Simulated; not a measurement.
Results of a calculation; reference values are marked as such.
All-electron atom: No69+ in [Ar] 3d10 4s2 4p3.

Code: a radial shooting solver on a logarithmic mesh with Libxc functionals. Model: scalar-relativistic Kohn-Sham, BLYP, spin-polarised, spherical densities, finite nucleus; open shells are filled with parallel spins first (spin-orbit coupling, left out, can overturn this in heavy ions); Fermi nuclear charge, rms radius 5.9 fm (estimated from 0.836 A^(1/3) + 0.57 fm).

Energy parts (hartree):
| part | energy |
|---|---|
| total | -32193.2713 |
| kinetic | 40730.5365 |
| electron-nucleus | -77375.3773 |
| Hartree | 4840.6689 |
| exchange-correlation | -389.0994 |

Orbitals (lengths in bohr, moments of r in powers of bohr; r(90%) holds 90 % of the orbital's charge):
orbital  occ.  eigenvalue (hartree)  <1/r>  r(90%)
1s up       1             -5678.817  149.8  0.0218
1s down     1             -5678.618  149.8  0.0218
2s up       1             -1239.911  35.45  0.0764
2s down     1             -1239.799  35.45  0.0764
2p up       3             -1021.128  27.68  0.0768
2p down     3             -1020.967  27.68  0.0768
3s up       1             -438.2054  13.12   0.182
3s down     1             -438.0335  13.12   0.182
3p up       3             -377.9855  11.00   0.194
3p down     3             -377.7930  11.00   0.194
3d up       5             -335.8526  10.06   0.182
3d down     5             -335.6752  10.06   0.182
4s up       1             -214.5719  6.378   0.348
4s down     1             -213.7501  6.387   0.348
4p up       3             -192.1133  5.588   0.372
4p down     0             -191.2756  5.589   0.372
4d up       0             -175.3007  5.177   0.374
4d down     0             -174.5132  5.180   0.374
5s up       0             -126.7821  3.748   0.573
5s down     0             -126.7671  3.704   0.578

The highest occupied level is 4p up at -5227.7 eV. The spin density at the nucleus is -485.2 e/bohr^3 (1s -361.4, 2s 126.6, 3s 63.3, 4s -313.7). Spin moment in Bohr magnetons: 3. The density falls to 0.001 e/bohr^3 at r = 0.68 bohr. For comparison, the ionisation energy in NIST's Atomic Spectra Database is 5110 eV (theoretical). In exact Kohn-Sham theory the highest level is minus the ionisation energy, but local and semilocal functionals leave it too shallow, through self-interaction and a potential that decays too fast; potentials with the right tail come closer. Summed over all electrons, <r^2> = 0.7049 bohr^2, which gives a Langevin (diamagnetic) susceptibility term of -0.558 x 10^-6 cm^3/mol. The electron density at the nucleus is 1.639e+07 e/bohr^3 (large components only).

Time and hardware: the run behind this needed 0.23 s (wall time) on one thread (processor not recorded).
